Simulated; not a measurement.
Consider the redistribution: `N[Si](F)(F)Cl` + `N[CH2][GeH3]` → `N[SiH](F)Cl` + `N[CH](F)[GeH3]`.

Isolated molecules relaxed with PBE0-D4/def2-TZVP; ΔE leaves out vibrations. CBS: MP2 limit from def2 TZ/QZ plus the TZ coupled-cluster correction, frozen cores. This one scheme is used for every species. Functionals use def2-TZVPP. B3LYP here is the variant with VWN-RPA as its local correlation; programs differ in this. For Ge outer-core shells are correlated without core-valence functions, which leaves a few kJ/mol of doubt a bond. Scalar relativity is left out up to krypton. One conformer a species, not always the lowest.

```tsv
level	ΔE (kcal/mol)	difference from CCSD(T)/CBS
PBE-D4	42.8	-6.0
r2SCAN-D4	46.5	-2.3
PBE0-D4	45.5	-3.3
B3LYP-D4	45.5	-3.3
ωB97X-V	45.2	-3.6
ωB97M-V	46.4	-2.4
B2PLYP	47.0	-1.8
PBE	42.6	-6.2
r2SCAN	46.4	-2.4
PBE0	45.4	-3.4
B3LYP	45.2	-3.6
HF/def2-TZVPP	49.3	0.5
MP2/def2-TZVPP	50.0	1.2
SCS-MP2/def2-TZVPP	49.1	0.3
CCSD/def2-TZVPP	48.9	0.1
CCSD(T)/def2-TZVPP	48.2	-0.6
HF/def2-QZVPP	50.0	1.2
MP2/def2-QZVPP	50.6	1.8
SCS-MP2/def2-QZVPP	49.7	0.9
HF/CBS(def2)	50.1	1.3
MP2/CBS(def2)	50.7	1.9
CCSD/CBS(def2)	49.5	0.7
CCSD(T)/CBS	48.8	0
```

Largest T1 diagnostic among the species: 0.012.

From PBE to PBE0 (25 % exact exchange), in def2-TZVPP and without D4, ΔE moves by +2.8 kcal/mol.

CCSD(T)/CBS has its own doubt, a few kJ/mol and more with outer-core shells, so smaller differences from it don't rank the levels.

Wall times of runs on species here (7 to 10 atoms): PBE-D4/def2-TZVPP single point (4 runs), 1.3 to 4.1 s each on 2 to 4 threads; PBE0-D4/def2-TZVP vibrational analysis (2 runs), 2 to 2.3 min each on 2 threads. They ran on Intel Xeon 6975P-C or Intel Xeon Platinum 8488C (where recorded). Some hosts were shared, and the program was a development build.
